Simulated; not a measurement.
System: C$_{2}$H$_{6}$ClGaO$_{2}$ (charge 0, singlet). SMILES: [O]([Ga]([Cl])[O]C)C

Atoms: C1, O2, Ga3, Cl4, O5, C6, H7, H8, H9, H10, H11, H12. Bonds: C1-O2, C1-H7, C1-H8, C1-H9, O2-Ga3, Ga3-Cl4, Ga3-O5, O5-C6, C6-H10, C6-H11, C6-H12.

Optimised bond lengths (Å) and angles (degrees) at several levels: PBE/def2-TZVP with the program; PBE0/def2-TZVP with the program; wB97X-V/def2-TZVP with the program.

```
coordinate  PBE/def2-TZVP  PBE0/def2-TZVP  wB97X-V/def2-TZVP
----------  -------------  --------------  -----------------
C1-O2               1.429           1.410         (withheld)
C1-H7               1.102           1.094         (withheld)
C1-H9               1.103           1.096         (withheld)
O2-Ga3              1.782           1.759         (withheld)
Ga3-Cl4             2.160           2.138         (withheld)
Ga3-O5              1.782           1.759         (withheld)
O5-C6               1.429           1.410         (withheld)
O2-C1-H7            109.0           109.3         (withheld)
O2-C1-H9            113.4           113.3         (withheld)
H7-C1-H8            108.5           108.3         (withheld)
H7-C1-H9            108.4           108.2         (withheld)
C1-O2-Ga3           122.3           124.0         (withheld)
```

Q: What belongs in the gaps?

A: 
- C1-O2, wB97X-V/def2-TZVP: 1.419
- C1-H7, wB97X-V/def2-TZVP: 1.095
- C1-H9, wB97X-V/def2-TZVP: 1.097
- O2-Ga3, wB97X-V/def2-TZVP: 1.757
- Ga3-Cl4, wB97X-V/def2-TZVP: 2.134
- Ga3-O5, wB97X-V/def2-TZVP: 1.757
- O5-C6, wB97X-V/def2-TZVP: 1.419
- O2-C1-H7, wB97X-V/def2-TZVP: 109.2
- O2-C1-H9, wB97X-V/def2-TZVP: 112.9
- H7-C1-H8, wB97X-V/def2-TZVP: 108.6
- H7-C1-H9, wB97X-V/def2-TZVP: 108.5
- C1-O2-Ga3, wB97X-V/def2-TZVP: 123.9
